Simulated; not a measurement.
Total energies of C₂H₃BrFSbSe, SMILES `F[CH]([SbH2])C(=[Se])Br`.

```xyz
9

F     1.129    1.215    0.206
C     0.591    0.053   -0.254
Sb   -0.345   -1.062    1.454
C    -0.430    0.265   -1.286
Se   -1.209    1.773   -1.695
Br   -0.848   -1.394   -2.140
H     1.392   -0.603   -0.610
H    -1.233    0.335    1.870
H     0.954   -0.581    2.455
```

Total charge 0; spin multiplicity 1. Correlated methods include outer-core shells of Br, Sb, Se, which these sets cover unevenly. Scalar relativity is left out up to krypton. Sb: def2 effective core potential. The geometry is a stationary point of PBE0-D4/def2-TZVP. It is one conformer, not always the lowest. Basis def2-TZVPP.

RPA on PBE orbitals: Hartree–Fock energy of these orbitals -5388.34277 Eh, correlation -2.19607 Eh (frozen core).

```csv
functional,energy without D4 (Eh),D4 term (kJ/mol)
LDA (SPW92),-5385.16770,–
PBE,-5392.90649,-35.6
BLYP,-5393.81928,-76.6
r2SCAN,-5393.82971,-8.1
B97M-V,-5392.91109,–
B3LYP,-5393.98597,-58.7
r2SCANh,-5393.80028,-8.9
BHLYP,-5393.65589,-51.3
CAM-B3LYP,-5394.00683,-32.1
B2PLYP,-5392.75152,–
```

Give the same for revPBE, PBE0, r2SCAN0, HSE06 (plane-wave form), LC-ωPBE, ωB97X-V, ωB97M-V, PBE-QIDH. (Estimate.)

The program gave:
```csv
functional,energy without D4 (Eh),D4 term (kJ/mol)
revPBE,-5393.41851,-91.4
PBE0,-5393.07833,-30.6
r2SCAN0,-5393.75845,-10.0
HSE06 (plane-wave form),-5393.07644,-29.1
LC-ωPBE,-5393.06490,–
ωB97X-V,-5393.30595,–
ωB97M-V,-5393.46812,–
PBE-QIDH,-5392.22596,–
```

B3LYP takes the VWN-RPA correlation (the form of Gaussian; ORCA's B3LYP/G). HSE06 is the plane-wave form, built on full-range PBE exchange. The double hybrids freeze the cores in their second-order part.

LC-ωPBE has ω = 0.4 bohr⁻¹.

Wall-clock times of runs on this molecule (9 atoms): LC-wPBE/def2-TZVPP single point, 7 s; PBE0-D4/def2-TZVPP single point, 9.5 s; wB97X-V/def2-TZVPP single point, 21 s; wB97M-V/def2-TZVPP single point, 30 s; PBE0-D4/def2-TZVP relaxation, 5.9 min; PBE0-D4/def2-TZVP vibrational analysis, 7.5 min. They ran on 4 threads (processor not recorded). The program was a development build.
